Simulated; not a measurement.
C10H7F3O2 (`O=C(CC(=O)C(F)(F)F)c1ccccc1`), relaxed with RKS PBE-D4/def2-SVP from a rough embedded geometry. The force threshold is 0.03 eV/Å; the program also tests the step.

Charge 0, multiplicity 1.

Start:

```xyz
22

O    -0.671    1.742    0.172
C     0.042    0.802    0.028
C     1.305    0.868   -0.786
C     1.630    2.124   -1.399
O     2.641    2.776   -1.137
C     0.570    2.731   -2.363
F     1.141    3.101   -3.531
F    -0.337    1.755   -2.726
F    -0.107    3.797   -1.847
C    -0.368   -0.489    0.688
C     0.401   -1.641    0.608
C    -0.021   -2.842    1.213
C    -1.242   -2.791    1.880
C    -2.019   -1.666    1.995
C    -1.602   -0.520    1.370
H     1.306    0.113   -1.578
H     2.187    0.586   -0.122
H     1.366   -1.659    0.075
H     0.558   -3.737    1.147
H    -1.581   -3.719    2.385
H    -2.970   -1.679    2.503
H    -2.230    0.347    1.425
```

```
         step  energy (eV)  largest force (eV/Å)  largest move (Å)
            1  -22686.9676                 3.306             0.000
            2  -22687.3903                 1.316             0.088
            3  -22687.4492                 0.171             0.107
            4  -22687.4628                 0.144             0.079
            5  -22687.4686                 0.108             0.036
            6  -22687.4720                 0.086             0.047
            7  -22687.4754                 0.233             0.095
            8  -22687.4777                 0.142             0.035
            9  -22687.4812                 0.147             0.106
           10  -22687.4823                 0.128             0.039
           11  -22687.4837                 0.142             0.071
           13  -22687.4849                 0.144             0.031
           15  -22687.4857                 0.059             0.015
           17  -22687.4868                 0.103             0.088
           19  -22687.4883                 0.084             0.082
           21  -22687.4893                 0.096             0.010
           23  -22687.4904                 0.039             0.056
25 (rejected)  -22687.4898                 0.067             0.036
           27  -22687.4916                 0.080             0.086
           29  -22687.4922                 0.095             0.022
           31  -22687.4932                 0.027             0.061
```

End:

```xyz
22

O    -0.617    1.881    0.430
C     0.023    0.864    0.189
C     1.291    0.946   -0.677
C     1.447    2.345   -1.240
O     2.175    3.196   -0.783
C     0.636    2.631   -2.539
F     1.338    2.112   -3.583
F    -0.573    2.026   -2.525
F     0.468    3.938   -2.744
C    -0.378   -0.470    0.729
C     0.363   -1.650    0.501
C    -0.064   -2.868    1.046
C    -1.235   -2.919    1.820
C    -1.979   -1.749    2.052
C    -1.553   -0.532    1.512
H     1.255    0.191   -1.490
H     2.177    0.730   -0.045
H     1.284   -1.623   -0.100
H     0.519   -3.784    0.867
H    -1.571   -3.878    2.245
H    -2.897   -1.790    2.658
H    -2.110    0.402    1.676
```

Hardware: 11 threads of an AMD EPYC 7R13 on a shared host and a whole NVIDIA H100 80 GB. Wall time 25 s, peak host memory 0.92 GiB.
